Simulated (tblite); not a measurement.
Compound: C6H8NP.
SMILES with atom numbers: `[CH3:1][c:2]1[n:3][cH:4][cH:5][p:6][c:7]1[CH3:8]` (hydrogens: H9, H10, H11 on C1; H12 on C4; H13 on C5; H14, H15, H16 on C8)

Computed values, GFN2-xTB/tblite, gas phase, harmonic and unscaled. This tight-binding method is rough: wavenumbers can miss measured ones by several per cent, in bad cases by 10 to 20.

Harmonic wavenumbers (cm⁻¹): 103.3, 142.7, 178.5, 222.2, 297.4, 320.3, 356.9, 412.0, 433.6, 474.8, 636.8, 668.8, 770.3, 777.8, 863.8, 899.4, 937.8, 987.0, 1007.1, 1021.4, 1117.4, 1125.4, 1175.4, 1260.5, 1317.9, 1364.3, 1388.7, 1403.6, 1443.2, 1466.9, 1477.0, 1481.5, 1481.6, 1535.3, 2987.2, 3001.5, 3005.4, 3010.1, 3016.4, 3018.4, 3045.7, 3063.7.

A = 2488, B = 1930, C = 1102 MHz; mass 125.039 u (most abundant isotopes); point group Cs, symmetry number 1.

Problem. Zero-point energy?

Solution. Half the sum of the wavenumbers: 27349 cm⁻¹ = 78.20 kcal/mol.

Problem. Entropy at 400 K, 1 bar (ideal gas, RRHO, classical rotation)?

Solution. Translation 41.87, rotation 29.37, vibration 27.40: S = 98.6 cal/(mol K).

Problem. And Cp and H(400 K) − H(0)?

Solution. Cp = 40.73 cal/(mol K), of which vibrations give 32.78 (their classical limit is 42 R = 83.5); H(400 K) − H(0) = 9.45 kcal/mol without the zero-point energy, 6.27 from vibrations.

Problem. Blend soft modes into free rotors: weight 1/[1 + (100 cm⁻¹/ν̃)⁴] for the oscillator and the rest for a rotor with moment μB/(μ + B), μ = h/(8π²ν), B = 10⁻⁴⁴ kg m². What vibrational entropy results?

Solution. 26.87 cal/(mol K) in place of 27.40, which changes −T·S at 400 K by +0.21 kcal/mol.

Problem. Which modes carry the vibrational entropy at 400 K?

Solution. 103.3 cm⁻¹: 3.97; 142.7 cm⁻¹: 3.33; 178.5 cm⁻¹: 2.90; 222.2 cm⁻¹: 2.48; 297.4 cm⁻¹: 1.95; 320.3 cm⁻¹: 1.81 cal/(mol K); the other 36 give 10.95 together.

Hindered rotation and anharmonicity are outside this model.
